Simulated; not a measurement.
Cost and result up the ladder for `O=Cc1ccc(C(=O)c2ccccc2)cc1` (26 atoms). Charge 0, multiplicity 1. Geometry: r2SCAN-D4/def2-SVP.

The program on 4 threads of Arm Neoverse V1 on a shared host. Times are rough, and most runs start from the orbitals of an earlier one. PBE0-D4/def2-TZVP serves as the yardstick here, not as an exact answer. Differences are given only for rows in sets of like size (and for xTB, whose basis is part of the method), since another set adds its own error. Binding counts from free atoms at the same level (O triplet, C triplet, H doublet; other spins of the atoms weren't run), without zero-point energy or a counterpoise term.

Correlated methods freeze 16 core orbitals. The rows differ in basis, and correlated rows in double-zeta sets carry the largest basis error.

Run but left out: HF/STO-3G (restricted singlet, unstable in another Hartree–Fock run and untested here).

Correlated methods converge slowly with the basis, most of all in double-zeta sets.

```tsv
level	functions	binding energy per atom (eV)	difference from PBE0-D4/def2-TZVP (eV)	remarks
PBE0-D4/def2-TZVP (with forces)	556	5.34	0.00	–
PBE-D4/def2-TZVP (with forces)	556	5.48	0.14	–
MP2/def2-SVP	274	5.22	–	restricted SCF unstable
PBE-D4/def2-SVP	274	5.57	–	–
PBE0-D4/def2-SVP	274	5.43	–	–
r2SCAN-D4/def2-TZVP	556	5.30	-0.05	–
```

Task: Estimate how long each takes.

Result: PBE-D4/def2-SVP 6 s; PBE0-D4/def2-SVP 13 s; MP2/def2-SVP 15 s; PBE-D4/def2-TZVP (with forces) 20 s; r2SCAN-D4/def2-TZVP 27 s; PBE0-D4/def2-TZVP (with forces) 61 s. On shared hardware such times vary by a factor of up to 3.
